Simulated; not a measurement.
The first iterations of a band of CH6O2Sn (10 atoms, charge 0, multiplicity 1).

Method: RKS B3LYP/def2-SVP.

```
movable images  : 6
climbing image  : no
spring          : 5.0 eV/Å²
optimiser       : quadratic models (default)
start path      : through a guess of the saddle point
force threshold : 0.03 eV/Å
iteration limit : 60
end points      : relaxed
```

First end point:

```xyz
10
Properties=species:S:1:pos:R:3
Sn -0.017 0.060 0.376
H 0.058 0.027 2.104
O 1.844 -0.147 -0.333
H 2.405 -0.695 0.231
C -0.844 1.762 -0.631
H -1.840 1.494 -1.009
H -0.918 2.622 0.049
H -0.179 2.008 -1.470
O -1.117 -1.480 -0.270
H -0.726 -2.342 -0.070
```

Last end point:

```xyz
10
Properties=species:S:1:pos:R:3
Sn -1.113 0.089 0.781
H 1.719 -0.379 1.620
O 1.335 0.093 0.866
H 1.145 -0.609 0.177
C -0.938 1.710 -0.713
H -1.934 1.970 -1.110
H -0.497 2.615 -0.264
H -0.301 1.362 -1.541
O -0.281 -1.314 -0.547
H -0.470 -2.228 -0.292
```

| iteration | highest image above the first end (eV) | largest band force component (eV/Å) |
| --- | --- | --- |
| 1 | 2.677 | 8.556 |
| 2 | 1.961 | 2.069 |
| 3 | 1.989 | 1.098 |
| 4 | 1.916 | 1.914 |
| 5 | 1.779 | 0.654 |

Question: Does the band converge within its limit, and where does its top end?

Answer: The forces met the threshold. It ended after 15 iterations with the highest image 1.270 eV above the first end. The profile has 2 maxima (images 2, 6) with wells between them (image 5): this band takes more than one step, which may be the mechanism or a detour left from its start path. No image climbed, so the highest image needn't sit at the top of the path. The orbitals stay closed-shell, which can raise the energy where a bond breaks towards radicals; this wasn't checked here.

Run time: 4.3 min on 2 threads of Arm Neoverse V1, on a shared host, peak memory 0.21 GiB.
